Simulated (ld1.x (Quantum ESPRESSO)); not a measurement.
## Pseudopotential generation for C: ultrasoft, LDA (PZ), scalar-relativistic.

| Item | Value |
| --- | --- |
| Element | carbon |
| Generator | ld1.x (Quantum ESPRESSO) 7.5 |
| Type | ultrasoft |
| Functional | LDA (PZ) |
| Relativity | scalar-relativistic |
| Frozen core | [He] |
| Valence charge | 4 |
| Reference configuration | 2s2 2p0 (charge +2) |
| Partial waves | 2s (bound): rcut 1.00, rcutus 1.30 bohr; 2s channel at 2.3 Ry: rcut 1.00, rcutus 1.30 bohr; 2p (bound, empty): rcut 2.30, rcutus 2.65 bohr; 2p channel at -1.95 Ry: rcut 2.30, rcutus 2.65 bohr; 3d channel at 0.2 Ry: rcut 1.80, rcutus 2.50 bohr; 3d channel at 1.7 Ry: rcut 1.80, rcutus 2.50 bohr |
| Local potential | all-electron potential smoothed inside 2.30 bohr (lloc = -1) |
| Core correction | Bessel-smoothed model core inside 0.90 bohr |
| Augmentation charge | built from norm-conserving waves at rcut, not smoothed further |

All-electron outer shells of the reference configuration (LDA (PZ), scalar-relativistic, ld1.x):

```json
{"shell": "2s", "level (eV)": "-40.17", "outermost node (bohr)": "0.38", "outermost maximum (bohr)": "1.13"}
{"shell": "2p", "level (eV)": "-31.85", "outermost node (bohr)": "–", "outermost maximum (bohr)": "1.01"}
```

(1) Is the overlap operator S = 1 + Σ q|β⟩⟨β| positive definite (Bessel basis up to 400 Ry)?

Results:

(1) No: its lowest eigenvalue is -0.008, in the p channel, so the generalised eigenproblem breaks down once the basis is large enough.

Its largest configuration-test error is -117 meV (2s1 2p2). 5 of 9 tests not solved or not reliable. Not counted: 2s2 2p2.3 (solver errors, printed error -121 eV); 2s1 2p3 (solver errors, printed error -117 eV); 2s2 2p2 (spin-polarised) (solver errors, printed error -106 eV); 2 more.

The ghost test of this file was not conclusive. Its overlap operator is not positive definite in a basis up to 400 Ry (lowest eigenvalue p -0.01), so the file is unfit for use: the generalised eigenproblem breaks down once the basis is large enough, and its test numbers describe a broken file.

Timing: the calculation behind this took 1.4 s of wall time on one thread (processor not recorded).
